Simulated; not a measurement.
Reaction (silylene formation by 1,1-elimination): `OC(F)O[SiH2]F` → `OC(O)F` + `F[SiH]`

Computed with an electronic-structure code on PBE0-D4/def2-TZVP structures; ΔE is electronic, products minus reactants. CCSD(T)/CBS is the MP2 limit (def2-TZVPP, def2-QZVPP) plus CCSD(T) − MP2 in def2-TZVPP, frozen cores. This one scheme is used for every species. Functionals use def2-TZVPP. B3LYP here is the variant with VWN-RPA as its local correlation; programs differ in this. Each species was taken in one conformer, which may not be the lowest.

(1) Is it downhill or uphill in electronic energy at CCSD(T)/CBS, and by how much? (Best estimate.)

(2) What do these levels give: B3LYP-D4, B2PLYP, B3LYP, MP2/def2-QZVPP, HF/CBS(def2), CCSD/CBS(def2)? (Best estimate.)

Largest T1 diagnostic among the species: 0.015.

## Answers

(1) The program gave: Uphill: ΔE = +313.9 kJ/mol.

(2) The calculation gave: B3LYP-D4 307.5, B2PLYP 309.4, B3LYP 295.1, MP2/def2-QZVPP 331.3, HF/CBS(def2) 318.0, CCSD/CBS(def2) 313.0 kJ/mol.

From PBE to PBE0 (25 % exact exchange), in def2-TZVPP and without D4, ΔE moves by +17.2 kJ/mol. The D4 term adds +12.5 kJ/mol with B3LYP and +6.8 kJ/mol with PBE0; it sums over pairs of atoms, weighted by their polarisabilities, and B3LYP, whose exchange is more repulsive, gets the larger term.

Wall times of runs on species here (3 to 10 atoms): PBE0-D4/def2-TZVPP single point (3 runs), 0.4 to 2.2 s each; CCSD(T)/def2-TZVPP single point (3 runs), 0.75 s to 2.6 min each. They ran on 2 to 4 threads of Arm Neoverse V1 or Intel Xeon Platinum 8488C (where recorded). Some hosts were shared with other jobs. The program was a development build.
